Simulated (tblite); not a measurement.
Calculated harmonic vibrations of the isolated species, GFN2-xTB (tblite), most abundant isotopes, no scaling. Against measured fundamentals such values can be off by several per cent, at times by over 20. One conformer each. Open shells enter through the occupations alone, without spin polarisation, and single modes of such species can be off by tens of per cent. Thermal functions are those of the rigid rotor and harmonic oscillator, without mixing of conformers.

Question: Order these by their zero-point energy, highest first (kJ/mol).
A. `C[C@H]1C=[C]CC(F)=C1` [radical]
B. `F[C@@H]1[C@@H]2C[C]3[C@H]1C[C@@H]32` [radical]
C. `N#CC1=C(F)OC[CH]1` [radical]
D. `F[C@H]1[C@@H]2[CH][C@H]3[C@@H]2C[C@@H]13` [radical]
E. `[CH2][S@@](=O)[C@@H]1CC=CS1` [radical]

Answer: B (342.0), D (338.8), A (330.9), E (274.4), C (178.3).

| SMILES | atoms | mass (u) | symmetry number | modes under 300 cm⁻¹ | ZPE (kJ/mol) | S translation (J/(mol K)) | S rotation | S vibration | S spin | S | Cp |
| --- | --- | --- | --- | --- | --- | --- | --- | --- | --- | --- | --- |
| F[C@@H]1[C@@H]2C[C]3[C@H]1C[C@@H]32 | 16 | 111.06 | 1 | 1 | 342.0 | 159.3 | 109.1 | 14.2 | 5.8 | 288.3 | 66.3 |
| F[C@H]1[C@@H]2[CH][C@H]3[C@@H]2C[C@@H]13 | 16 | 111.06 | 1 | 1 | 338.8 | 159.3 | 109.0 | 15.6 | 5.8 | 289.6 | 68.6 |
| C[C@H]1C=[C]CC(F)=C1 | 16 | 111.06 | 1 | 4 | 330.9 | 159.3 | 112.6 | 45.5 | 5.8 | 323.2 | 93.0 |
| [CH2][S@@](=O)[C@@H]1CC=CS1 | 15 | 146.99 | 1 | 6 | 274.4 | 162.8 | 116.8 | 69.9 | 5.8 | 355.2 | 109.9 |
| N#CC1=C(F)OC[CH]1 | 11 | 112.02 | 1 | 4 | 178.3 | 159.4 | 112.4 | 35.0 | 5.8 | 312.6 | 84.9 |

Entropies and Cp are for 200 K and 1 bar.

Timing: 5 timed runs behind this (GFN2-xTB harmonic vibrations; inputs of 11 to 16 atoms) took 0.26 to 0.49 s of wall time each (median 0.43 s), on one thread of Arm Neoverse V1 or Arm Neoverse V2. The hosts were shared with other jobs.
